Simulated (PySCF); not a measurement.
Electrostatic solvation of a mixed set.

Level: PBE0/pcSseg-1 in PySCF, non-relativistic, each on one gas-phase PBE0-D3(BJ)/def2-SVP geometry that isn't relaxed in the solvent. The solvent is an IEF-PCM continuum (cavity from Bondi-type radii × 1.2). The model holds no explicit solvent molecules, cavitation or dispersion. Spin–orbit coupling is left out although an atom past zinc is present.

Question: Order them by E(solvent) − E(gas) in acetonitrile (ε = 35.69), most negative first (kcal/mol).
A. `[OH:1][B:2]([OH:3])[GeH2:4][CH2:5][GeH3:6]` with H–O1–B2–O3 1°, O1–B2–O3–H 1°, O1–B2–Ge4–C5 28°, B2–Ge4–C5–Ge6 65°
B. acetyl cation (`[O+]#CC`)
C. `[CH3:1][CH:2]([CH3:3])[AlH-:4]1[Cl+:5][AlH2-:6][Cl+:7]1` with C1–C2–Al4–Cl5 -175°
D. `[CH3:1][P:2]1[CH2:3][CH2:4][SiH:5]([F:6])[CH2:7][CH2:8]1` with C1–P2–C3–C4 -170°, P2–C3–C4–Si5 64°, C3–C4–Si5–F6 -169°, C4–Si5–C7–C8 49°
E. `[F:1][c:2]1[cH:3][cH:4][cH:5][c:6]([CH2:7][SiH3:8])[cH:9]1` with C5–C6–C7–Si8 -92°
F. `[Cl:1][CH2:2][GeH:3]1[O:4][CH2:5][CH2:6][O:7]1` with Cl1–C2–Ge3–O4 125°, C2–Ge3–O4–C5 101°, Ge3–O4–C5–C6 30°, O4–C5–C6–O7 -40°, C5–C6–O7–Ge3 31°
G. `[OH:1][B:2]([OH:3])[c:4]1[cH:5][cH:6][c:7]([S:8][SiH3:9])[s:10]1` with H–O1–B2–O3 179°, O1–B2–O3–H 0°, C6–C7–S8–Si9 91°
H. `[OH:1][B:2]([OH:3])[B:4]1[O:5][CH2:6][CH2:7][O:8]1` with H–O1–B2–O3 180°, O1–B2–O3–H 0°

Answer: B (-68.3), H (-9.1), A (-8.6), G (-7.7), F (-6.2), D (-4.5), C (-3.9), E (-3.5).

```csv
SMILES,charge,ΔE (kcal/mol),polarisation term (kcal/mol),HOMO shift (eV),dipole gas (D),dipole solvent (D),atoms
CC#[O+],1,-68.3,-68.9,+5.73,–,–,6
OB(O)B1OCCO1,0,-9.1,-10.1,+0.15,2.89,3.57,14
O[B](O)[GeH2][CH2][GeH3],0,-8.6,-9.9,+0.04,3.38,4.17,15
OB(O)c1ccc(S[SiH3])s1,0,-7.7,-8.4,-0.02,1.17,1.60,17
Cl[CH2][GeH]1[O]CC[O]1,0,-6.2,-6.9,+0.10,1.88,2.45,14
CP1CC[SiH](F)CC1,0,-4.5,-5.2,+0.04,2.42,3.14,20
C[CH](C)[AlH-]1[Cl+][AlH2-][Cl+]1,0,-3.9,-4.3,+0.27,0.93,1.07,17
Fc1cccc(C[SiH3])c1,0,-3.5,-4.0,+0.04,1.63,2.18,18
```

The ion comes first with 68.3 kcal/mol, the neutral species gain 9.1 at most. Over the 7 neutral species the correlation coefficient of ΔE with the squared gas-phase dipole is -0.63. The polarisation term is half the interaction of the solute with the induced surface charges. No dipole is given for ions, as it depends on the origin.

Run times: 16 timed runs behind this (PBE0/pcSseg-1 NMR shielding; inputs of 6 to 20 atoms) needed 3.3 s to 2.5 min of wall time each (median 38 s), on one thread of various AMD EPYC, Arm Neoverse and Intel Xeon processors (where recorded). Some hosts were shared, so the times are rough.
